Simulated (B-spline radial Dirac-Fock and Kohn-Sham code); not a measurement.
## Core and valence levels of Am⁵²⁺

System: Am⁵²⁺, [Kr] 4d7; nuclear rms radius 5.9048 fm (A = 243).

Method: Dirac-Fock (average of configuration) total-energy differences with a finite nucleus, the Breit interaction including its frequency dependence, and self-energy and vacuum-polarisation corrections. Computed with a radial finite-basis atomic code. No correlation. Energies are counted from the vacuum level. Not every subshell is listed.

All terms are in eV, carry their sign (relaxation lowers the binding energy) and add up to the binding energy; ⟨r⟩ is the mean radius of the orbital in the initial state.

```
subshell  −ε (Koopmans)  relaxation    Breit  self-energy  vacuum polarisation  binding energy  ⟨r⟩ (bohr)
       K       128572.4      -73.35  -539.13      -389.44               101.91        127672.4       0.013
      L1        26660.5      -31.19   -69.53       -65.15                16.52         26511.1       0.054
      L2        25805.6      -37.02  -113.83        -6.79                 2.19         25650.1       0.043
      L3        21304.8      -30.59   -60.02        -6.07                -0.47         21207.6       0.054
      M1         8802.0       -8.99   -15.08       -15.64                 3.97          8766.2       0.139
      M2         8419.2      -10.18   -24.48        -2.07                 0.59          8383.1       0.130
      M3         7339.4       -8.12   -12.50        -1.71                -0.15          7316.9       0.148
      M5         6536.3       -9.89    -7.47         0.39                -0.15          6519.1       0.133
      N1         3961.7       -1.53    -4.75        -4.96                 1.26          3951.7       0.284
      N2         3783.4       -1.68    -7.52        -0.64                 0.19          3773.7       0.279
      N3         3438.0       -1.32    -3.75        -0.55                -0.05          3432.3       0.307
    N4,5         3131.2       -1.44    -2.48         0.17                -0.05          3127.4       0.302
```

For the deepest level, K (1s), the Breit terms make up -0.422 % of the binding energy, QED -0.225 % and orbital relaxation -0.057 %.

Spin-orbit splittings: 2p 4442.5 eV, 3p 1066.2 eV, 4p 341.4 eV.

Going to the tabulated ground configuration of the next ion removes an electron from N4,5 (4d), computed at 3127.4 eV. NIST lists 3101 ± 4 eV as the ionisation energy of this species (theoretical), -26.40 eV from the computed value. Where a p, d or f shell is open in either ion the computed value averages over both j values and all terms, while the table refers to the lowest levels; that difference holds spin-orbit splitting (largest in heavy or highly charged ions), term energies where several electrons share open shells, and correlation, and it can reach 10 % or more.
